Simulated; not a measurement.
A set of 12 reactions (isomerisation), with CCSD(T)/CBS values in kJ/mol:

```
                                       reaction      ΔE
        `[SiH3]C1O[SiH2]1` → `C1O[SiH2][SiH2]1`   -64.3
        `C[SiH]([SiH3])BN` → `B[SiH2][SiH](C)N`   101.3
       `[SiH3]C[SiH]1CO1` → `C1C[SiH2][SiH2]O1`   -88.7
                 `CC1N[SiH2]1` → `C=C(N)[SiH3]`   -17.9
          `N[SiH2]OC[SiH3]` → `CO[SiH2][SiH2]N`    17.5
`BC[SiH2][NH][AlH2]` → `[BH2][AlH][N](C)[SiH3]`   144.7
                            `N/C=C\F` → `C=NCF`     7.6
   `C[CH]1[AlH][GeH2]1` → `C=[C]([AlH2])[GeH3]`   -27.1
          `F[C@@H]1C=C[C@H]1F` → `C=C/C(F)=C\F`   -16.5
`C[S][SnH2][S]C` → `[CH3][Sn]([CH3])([SH])[SH]`  -110.4
                            `OCCBF` → `CBC(O)F`   173.8
    `CO[SiH2]N[SiH2]Cl` → `CO[Si](N)([SiH3])Cl`    55.6
```

Program: an electronic-structure code. Geometries: PBE0-D4/def2-TZVP. ΔE: electronic, gas phase. CBS: MP2 limit from def2 TZ/QZ plus the TZ coupled-cluster correction, frozen cores. Double bonds are as drawn, so ΔE can hold a change between cis and trans. Functionals use def2-TZVPP. B3LYP here is the variant with VWN-RPA as its local correlation; programs differ in this. def2 core potentials past Kr. For Ge, Sn outer-core shells are correlated without core-valence functions, which leaves a few kJ/mol of doubt a bond. Scalar relativity is left out up to krypton. One conformer a species, not always the lowest.

**Question.** Give the mean, mean absolute and largest difference (level minus CCSD(T)/CBS, kJ/mol) for: PBE0-D4, B3LYP-D4, ωB97X-V, ωB97M-V, PBE, r2SCAN, PBE0, B3LYP, MP2/def2-TZVPP, CCSD(T)/def2-TZVPP, HF/def2-QZVPP, MP2/def2-QZVPP, MP2/CBS(def2), CCSD/CBS(def2). (Best estimate.)

**Answer.** Computed: 
```csv
level,mean,mean absolute,largest
PBE0-D4,0.0,9.0,21.4
B3LYP-D4,-3.7,6.5,-21.4
ωB97X-V,-0.2,5.0,12.1
ωB97M-V,2.2,3.4,8.5
PBE,-0.5,10.6,25.4
r2SCAN,0.4,6.5,-14.5
PBE0,0.6,8.7,22.3
B3LYP,-2.7,6.4,-22.3
MP2/def2-TZVPP,3.8,5.4,7.5
CCSD(T)/def2-TZVPP,-1.3,2.1,-6.3
HF/def2-QZVPP,-6.4,12.2,-45.8
MP2/def2-QZVPP,4.7,5.8,9.7
MP2/CBS(def2),5.1,6.3,11.0
CCSD/CBS(def2),-0.3,1.4,-2.9
```

The largest T1 diagnostic in the set is 0.014, for `[SiH3]C1O[SiH2]1` (customary mark 0.02).

CCSD(T)/CBS is a level of theory with its own doubt, and the functionals carry their triple-zeta basis error, so these figures describe this set and don't rank the functionals.

Wall-clock times of runs on species here (8 to 15 atoms): PBE0-D4/def2-TZVPP single point (24 runs), 1.4 to 7 s each on 2 to 4 threads, plus one NVIDIA H100 GPU for 4 of the runs; B97M-V/def2-TZVPP single point (9 runs), 3.2 to 16 s each on 2 to 4 threads; MP2/def2-QZVPP single point (24 runs), 3.6 to 44 s each on 2 to 4 threads, plus one NVIDIA H100 GPU for 4 of the runs; CCSD(T)/def2-TZVPP single point (24 runs), 4.5 s to 16 min each on 2 to 4 threads, plus one NVIDIA H100 GPU for 4 of the runs. They ran on various AMD EPYC, Arm Neoverse and Intel Xeon processors. The hosts and some GPUs were shared, and the program was a development build.
